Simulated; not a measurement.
Two structures of CH₅Cl₂NSi, closed shell, reached by relaxing down either side of one saddle point (PBE0-D4/def2-TZVP). Energies are electronic, without zero-point energy. Computed with an electronic-structure code (basis: def2-TZVPP and def2-QZVPP); correlated methods freeze the cores. Extrapolation: Hartree–Fock as exp(−7.88 √X), correlation as X^−2.97. First:

Si1  (-0.434, 0.380, 0.058)
C2  (1.355, 0.130, 0.433)
N3  (-1.138, -1.023, -0.589)
H4  (-0.720, -1.466, -1.393)
Cl5  (-0.587, 2.029, -1.178)
Cl6  (-1.504, 0.829, 1.747)
H7  (1.792, 1.044, 0.839)
H8  (1.478, -0.677, 1.158)
H9  (1.900, -0.130, -0.478)
H10  (-2.141, -1.119, -0.598)
(Å)

Second:

```
10
angstrom
Si -1.6315 0.5722 -0.0242
C 1.7177 -0.3924 0.2442
N -2.1659 -0.7852 -0.6272
H 0.8942 -1.0191 -0.1022
Cl -1.0720 2.3088 -0.9015
Cl -1.4658 0.7821 1.9630
H 1.5896 0.6323 -0.1077
H 1.7492 -0.4017 1.3330
H 2.6533 -0.7861 -0.1520
H -2.2689 -0.9109 -1.6252
```

Question: Which bonds change from the first to the second?

Answer: CH₅Cl₂NSi ([CH3][Si]([NH2])([Cl])[Cl]) → SiNHCl₂ ([NH][Si]([Cl])[Cl]) + CH₄; bonds formed: C2–H4; bonds broken: Si1–C2, N3–H4.

Question: Give the saddle point's structure and its height above each. (Judge from chemistry; the value comes from the calculation.)

Answer: By the calculation: 84.00 kcal/mol above the first and 25.71 kcal/mol above the second (CCSD(T) at an estimated basis limit (MP2 extrapolated from triple and quadruple zeta, plus CCSD(T) − MP2 in triple zeta)).
```xyz
10
angstrom
Si -0.8252 0.4431 0.0135
C 1.1751 -0.2098 0.2391
N -1.2287 -0.9056 -0.7528
H 0.2511 -0.8336 -0.3642
Cl -0.6780 2.2784 -0.8923
Cl -1.2628 0.8750 1.9659
H 1.4139 0.8572 0.2925
H 1.3234 -0.6699 1.2127
H 1.8873 -0.6002 -0.4955
H -2.0562 -1.2346 -1.2188
```

The T1 diagnostic stays at or below 0.014.

Labels in which every atom is bracketed show which atoms are joined, not bond orders.

For scale, one of the runs: CCSD(T)/def2-TZVPP, 258 basis functions, launched by `dft run in.yaml --threads 8 --pin off --events-out ev --progress --plain --max-ram 19148MiB`. Time: 100 s of wall clock on 8 CPU threads of an Arm Neoverse V1; the host was shared. Peak host memory: 5.6 GiB.
